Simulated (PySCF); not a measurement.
Job file and geometry (Å, from GFN2-xTB) of an NMR shielding run on `CC(C)[SiH2][GeH2][NH2]`, C₃H₁₃GeNSi, PySCF, GIAO PBE0/pcSseg-1 NMR shielding, non-relativistic, gas phase; density fitting, a coarse starting grid and PySCF grid level 2 are the driver's defaults:

```
$ OMP_NUM_THREADS=1 python probes_run.py task.json out

{"job": {"kind": "nmr", "xc": "PBE0", "basis": "pcSseg-1"}, "charge": 0, "multiplicity": 1}
C     -1.550628     1.169453    -0.382391
C     -1.309259    -0.066909     0.478137
C     -2.434831    -1.076302     0.288045
Si     0.387157    -0.844112     0.086119
Ge     2.094480     0.766253     0.286972
N      3.797557     0.140993     0.492145
H     -1.572435     0.902611    -1.437795
H     -0.761658     1.907036    -0.231397
H     -2.503243     1.636297    -0.133046
H     -1.313685     0.248687     1.528194
H     -3.398176    -0.634101     0.540639
H     -2.283738    -1.948580     0.919482
H     -2.477312    -1.410342    -0.746427
H      0.364324    -1.406025    -1.273327
H      0.617577    -1.978139     0.997207
H      1.964229     1.708691     1.464946
H      2.247857     1.687546    -0.903403
H      3.964859    -0.395610     1.332958
H      4.157119    -0.398196    -0.284193
```

Question: Write the output of this run.

Answer: 
```
coarse grid: 66624 points
cycle   1  E = -2542.4447584890  dE = -4.070e-01  |g| = 9.776e-01  |ddm| = 3.800e+00
cycle   2  E = -2542.3676248168  dE =  7.713e-02  |g| = 1.103e+00  |ddm| = 1.204e+00
cycle   3  E = -2542.5421898203  dE = -1.746e-01  |g| = 1.486e-01  |ddm| = 8.275e-01
cycle   4  E = -2542.5466051728  dE = -4.415e-03  |g| = 5.496e-02  |ddm| = 1.472e-01
cycle   5  E = -2542.5471306243  dE = -5.255e-04  |g| = 9.064e-03  |ddm| = 4.845e-02
cycle   6  E = -2542.5471499431  dE = -1.932e-05  |g| = 2.741e-03  |ddm| = 1.201e-02
cycle   7  E = -2542.5471515964  dE = -1.653e-06  |g| = 6.178e-04  |ddm| = 2.624e-03
final grid: 139416 points
cycle   8  E = -2542.5471565082  dE = -7.955e-08  |g| = 7.256e-04  |ddm| = 2.392e-03
cycle   9  E = -2542.5471564421  dE =  6.614e-08  |g| = 9.480e-04  |ddm| = 1.509e-03
cycle  10  E = -2542.5471566273  dE = -1.852e-07  |g| = 7.236e-05  |ddm| = 7.898e-04
cycle  11  E = -2542.5471566285  dE = -1.224e-09  |g| = 2.163e-05  |ddm| = 9.572e-05
cycle  12  E = -2542.5471566286  dE = -8.822e-11  |g| = 3.266e-06  |ddm| = 1.823e-05
converged SCF energy = -2542.5471566286

GIAO shielding tensors (ppm)
atom      isotropic    diamagn.    paramagn.     s11        s22        s33       span
  0 C      163.810     249.662     -85.852    148.571    157.922    184.938     36.367
  1 C      170.723     251.330     -80.607    164.682    171.047    176.440     11.758
  2 C      163.148     246.228     -83.080    148.304    153.609    187.530     39.226
  3 Si     405.863     882.534    -476.671    364.801    378.062    474.727    109.926
  4 Ge    1471.840    2759.705   -1287.865   1304.037   1440.420   1671.064    367.027
  5 N      279.102     318.539     -39.437    240.953    258.628    337.724     96.770
  6 H       30.924      31.868      -0.944     27.729     28.982     36.061      8.332
  7 H       30.710      32.452      -1.742     24.587     31.384     36.160     11.573
  8 H       30.462      30.604      -0.142     26.050     27.601     37.735     11.685
  9 H       30.628      33.345      -2.717     26.970     29.058     35.856      8.886
 10 H       30.399      28.892       1.507     25.811     27.609     37.776     11.965
 11 H       30.336      29.489       0.847     25.337     28.465     37.206     11.870
 12 H       30.856      29.982       0.874     27.036     29.206     36.325      9.289
 13 H       28.060      30.971      -2.911     24.663     27.113     32.405      7.742
 14 H       27.850      31.082      -3.232     23.792     26.842     32.918      9.126
 15 H       26.982      30.765      -3.783     19.620     23.891     37.435     17.815
 16 H       26.926      30.655      -3.730     19.562     23.801     37.413     17.851
 17 H       32.639      31.315       1.323     23.853     28.870     45.193     21.341
 18 H       32.630      31.313       1.317     23.807     28.766     45.316     21.508
```

Relativistic effects, spin–orbit coupling among them, are left out; they matter for Ge and for the light atoms bonded to it.

Size and cost of the density-fitted run: 198 basis functions, 38 s wall time on 1 thread of an Arm Neoverse V1, shared host; peak memory 0.82 GiB.
